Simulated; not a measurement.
`C[Si](C)(F)P` + NH₃ → `C[Si](C)(N)F` + PH₃ at 400 K and 1 bar (cleavage of the Si–P bond).

Isolated molecules relaxed with PBE0-D4/def2-TZVP; ΔE leaves out vibrations. CCSD(T)/CBS adds triple-zeta CCSD(T) − MP2 to the extrapolated MP2 energy (def2 sets, frozen cores). This one scheme is used for every species. Each species was taken in one conformer, which may not be the lowest.

```
       species  CCSD(T)/CBS energy (Eh)  H − E (kJ/mol)  S (J/(mol·K))
`C[Si](C)(F)P`               -810.83224           288.9          418.8
           NH₃                -56.50880           104.2          203.1
`C[Si](C)(N)F`               -524.63708           308.9          397.8
           PH₃               -342.72256            77.1          221.7
```

H − E and S are ideal-gas, rigid-rotor, harmonic terms from PBE0-D4/def2-TZVP, for one conformer and one mirror image of each species. 1 Eh = 2625.50 kJ/mol, R = 8.31446 J/(mol·K).

Problem. By hand: ΔE, ΔH, ΔS and ΔG.

Solution. ΔE = (-524.63708) + (-342.72256) − (-810.83224) − (-56.50880) = -0.01860 Eh = -48.8 kJ/mol. Δ(H − E) = 308.9 + 77.1 − 288.9 − 104.2 = -7.1, so ΔH = -55.9 kJ/mol. ΔS = 397.8 + 221.7 − 418.8 − 203.1 = -2.4 J/(mol·K). ΔG = -55.9 − 400 × (-2.4)/1000 = -54.9 kJ/mol.

Problem. By hand: the equilibrium constant, and the temperature at which ΔG would vanish if ΔH and ΔS stayed fixed.

Solution. log₁₀ K = −ΔG/(RT ln 10) = 7.2. ΔG = 0 at ΔH/ΔS = 23292 K, far beyond where these terms or the molecules hold.

The number of gas molecules stays the same, so ΔS is small and ΔH decides. A doubt of 5 kJ/mol in ΔE shifts log₁₀ K by 0.7 here. Other conformers and mirror images would add mixing entropy, several J/(mol·K) or more a flexible species. These are equilibria of isolated gas molecules and say nothing of rates. Largest T1 diagnostic: 0.013 (customary marks: 0.02 for closed shells, 0.045 for open ones).

Wall-clock times of runs on species here (4 to 13 atoms): PBE0-D4/def2-TZVP relaxation (4 runs), 2.4 to 46 s each; PBE0-D4/def2-TZVP vibrational analysis (4 runs), 7.5 s to 3.7 min each. They ran on 2 to 4 threads of various AMD EPYC, Arm Neoverse and Intel Xeon processors (where recorded). Some hosts were shared, and the program was a development build.
